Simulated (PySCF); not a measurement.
# The 28-electron isoelectronic series, non-relativistic

Calculated with PySCF 2.14 from differences of total energies of unrestricted determinants, without spin-orbit coupling. Each ion has its own even-tempered basis scaled to its charge (16s10p7d4f3g for the first); frozen: [Ne]. Ionisation energies in eV.

| ion | configuration | UHF | LDA | PBE | PBE0 | r2SCAN | MP2 (outer shells) | NIST (with spin-orbit, Breit and QED) |
| --- | --- | --- | --- | --- | --- | --- | --- | --- |
| Rn⁵⁸⁺ | [Ar] 3d10 (1S) | 6198.5 | 6194.4 | 6193.7 | 6195.5 | 6196.1 | 6200.1 | 6169 ± 6 (t) |
| Ra⁶⁰⁺ | [Ar] 3d10 (1S) | 6595.1 | 6590.7 | 6590.0 | 6591.9 | 6592.6 | 6596.7 | 6565 ± 10 (t) |
| Th⁶²⁺ | [Ar] 3d10 (1S) | 7003.7 | 6999.1 | 6998.4 | 7000.3 | 7001.0 | 7005.3 | 6972 ± 15 (t) |
| U⁶⁴⁺ | [Ar] 3d10 (1S) | 7424.5 | 7419.6 | 7418.9 | 7420.9 | 7421.6 | 7426.0 | 7393 ± 24 (t) |
| Pu⁶⁶⁺ | [Ar] 3d10 (1S) | 7857.2 | 7852.1 | 7851.5 | 7853.6 | 7854.3 | 7858.8 | 7830 ± 40 (t) |
| Cm⁶⁸⁺ | [Ar] 3d10 (1S) | 8302.2 | 8296.9 | 8296.2 | 8298.4 | 8299.1 | 8303.8 | 8270 ± 50 (t) |
| Cf⁷⁰⁺ | [Ar] 3d10 (1S) | 8759.4 | 8753.8 | 8753.2 | 8755.3 | 8756.1 | 8761.0 | 8730 ± 60 (t) |
| Fm⁷²⁺ | [Ar] 3d10 (1S) | 9228.4 | 9222.6 | 9222.0 | 9224.2 | 9225.0 | 9230.0 | 9200 ± 70 (t) |
| No⁷⁴⁺ | [Ar] 3d10 (1S) | 9709.7 | 9703.6 | 9703.0 | 9705.3 | 9706.2 | 9711.3 | 9680 ± 90 (t) |
| Rf⁷⁶⁺ | [Ar] 3d10 (1S) | 10203.2 | 10196.9 | 10196.3 | 10198.6 | 10199.5 | 10204.8 | 10170 ± 110 (t) |

Each ion has its own basis, so a series isn't perfectly smooth.

NIST values marked (s) are semi-empirical, (t) theoretical. Open shells are high-spin determinants of the terms that Hund's rules give.

All relativistic terms are absent from the calculated values; where these lie close to NIST, scalar and spin-orbit shifts of opposite sign can cancel.
